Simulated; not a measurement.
Cu3+, configuration [Ar] 3d6 4d2 (not the ground configuration). All-electron calculation, scalar-relativistic Kohn-Sham, PBE, spin-polarised, spherical densities, point nucleus; open shells are filled with parallel spins first. Program: a radial shooting solver on a logarithmic mesh with Libxc functionals.

Normalised radial functions P(r) = r R(r), r in bohr:

```
   r/bohr * 3s up, o 3d down, + 4d up (the largest magnitude, 1.31, reaches the edge; | marks zero, & curves that meet)
 0.002982                             & *
 0.003914                             &  *
 0.005138                             &   *
 0.006744                             &   *
 0.008852                             &    *
  0.01162                             &     *
  0.01513                             &      *
  0.01986                             &       *
  0.02607                             &        *
  0.03421                             &       *
  0.04491                             &     *
  0.05895                             +o*
  0.07737                          *  +o
   0.1016                    *        |+ o
   0.1333               *             | +  o
    0.175              *              |  +    o
   0.2297                    *        |   +       o
   0.3015                             | *  +          o
   0.3957                             |     +         *   o
   0.5194                             |     +                o  *
   0.6817                             |    +                o    *
   0.8948                             | +                o*
    1.165                          +  |          *  o
    1.529                     +       |   *   o
    2.007                +            |*  o
    2.635               +             *o
    3.459                  +          &
     4.54                       +     &
    5.959                           + &
    7.822                             &
```

3s up: eigenvalue -189.14 eV, 2 radial nodes at r = 0.0677, 0.288 bohr, <r> = 0.692 bohr, 90 % of the charge inside 1.03 bohr. 3d down: eigenvalue -69.743 eV, 0 radial nodes, <r> = 0.781 bohr, 90 % of the charge inside 1.29 bohr. 4d up: eigenvalue -21.745 eV, 1 radial node at r = 0.993 bohr, <r> = 2.75 bohr, 90 % of the charge inside 4.04 bohr.

The calculation behind this took 0.19 s of wall time on one thread (processor not recorded).
